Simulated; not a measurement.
Program: an electronic-structure code. Geometries: PBE0-D4/def2-TZVP. ΔE: electronic, gas phase. CCSD(T)/CBS adds triple-zeta CCSD(T) − MP2 to the extrapolated MP2 energy (def2 sets, frozen cores). Functionals use def2-TZVPP. B3LYP here is the variant with VWN-RPA as its local correlation; programs differ in this. Elements past krypton have def2 core potentials. For Br, In outer-core shells are correlated without core-valence functions, which leaves a few kJ/mol of doubt a bond. Scalar relativity is left out up to krypton. One conformer a species, not always the lowest.

Reaction (redistribution): `C[O][In]([CH3])[SH]` + `[F][In]([Br])[Br]` → `C[O][In]([CH3])[F]` + `[SH][In]([Br])[Br]`

`C[O][In]([CH3])[SH]`:

Z-matrix (Å, degrees):
```
C
O 1 1.399
H 1 1.098 2 110.5
H 1 1.101 2 114.0 3 -120.7
H 1 1.098 2 110.3 3 118.8
In 2 1.990 1 123.4 3 118.1
S 6 2.373 2 107.3 1 -179.3
C 6 2.135 2 120.8 1 0.7
H 7 1.345 6 91.2 2 0.1
H 8 1.090 6 109.4 2 46.7
H 8 1.089 6 110.2 2 167.4
H 8 1.091 6 109.3 2 -72.5
```

`[F][In]([Br])[Br]`:

```xyz
4

F    -1.700    0.204    1.033
In   -0.059    0.007    0.036
Br    0.732    1.949   -1.183
Br    1.027   -2.161    0.114
```

`C[O][In]([CH3])[F]`:

Z-matrix (Å, degrees):
```
C
O 1 1.408
H 1 1.097 2 109.7
H 1 1.096 2 113.4 3 -120.9
H 1 1.097 2 109.7 3 118.3
In 2 1.966 1 122.6 3 120.8
F 6 1.965 2 106.1 1 0.0
C 6 2.116 2 132.7 1 -179.9
H 8 1.088 6 108.8 2 -174.6
H 8 1.089 6 109.5 2 -54.2
H 8 1.089 6 109.3 2 65.3
```

`[SH][In]([Br])[Br]`:

Z-matrix (Å, degrees):
```
In
S 1 2.359
Br 1 2.450 2 120.7
Br 1 2.444 2 121.0 3 180.0
H 2 1.345 1 92.1 3 -0.0
```

```csv
level,ΔE (kcal/mol),difference from CCSD(T)/CBS
LDA (SPW92),-5.8,-0.3
revPBE-D4,-5.2,0.3
BLYP-D4,-5.7,-0.2
B3LYP-D4,-5.7,-0.2
r2SCAN0-D4,-5.2,0.3
HF/def2-SVP,-5.0,0.5
CCSD/def2-SVP,-4.7,0.8
MP2/def2-TZVPP,-5.6,-0.1
SCS-MP2/def2-TZVPP,-5.5,0.0
MP2/def2-QZVPP,-5.8,-0.3
CCSD(T)/CBS,-5.5,0
```

Largest T1 diagnostic among the species: 0.016.

At CCSD(T), def2-SVP lies +0.9 kcal/mol from the extrapolated value and def2-TZVPP +0.4 kcal/mol. Leaving LDA and LC-ωPBE aside and taking each functional with its dispersion term where it has one, the values, not all of them listed here, spread over 0.9 kcal/mol, from BLYP-D4 to B97M-V.

CCSD(T)/CBS has its own doubt, a few kJ/mol and more with outer-core shells, so smaller differences from it don't rank the levels.

Wall-clock times of runs on species here (4 to 12 atoms): revPBE-D4/def2-TZVPP single point (4 runs), 1.4 to 3.4 s each on 2 to 4 threads, plus one NVIDIA H100 GPU for one of the runs; PBE0-D4/def2-TZVPP single point (4 runs), 2.8 to 6.5 s each on 2 to 4 threads, plus one NVIDIA H100 GPU for one of the runs; B97M-V/def2-TZVPP single point (4 runs), 7 to 16 s each on 2 to 4 threads, plus one NVIDIA H100 GPU for one of the runs; CCSD(T)/def2-TZVPP single point (4 runs), 7.5 s to 5.6 min each on 2 to 4 threads, plus one NVIDIA H100 GPU for one of the runs. They ran on various AMD EPYC and Arm Neoverse processors (where recorded). Some hosts and some GPUs were shared, so the times are rough. The program was a development build.
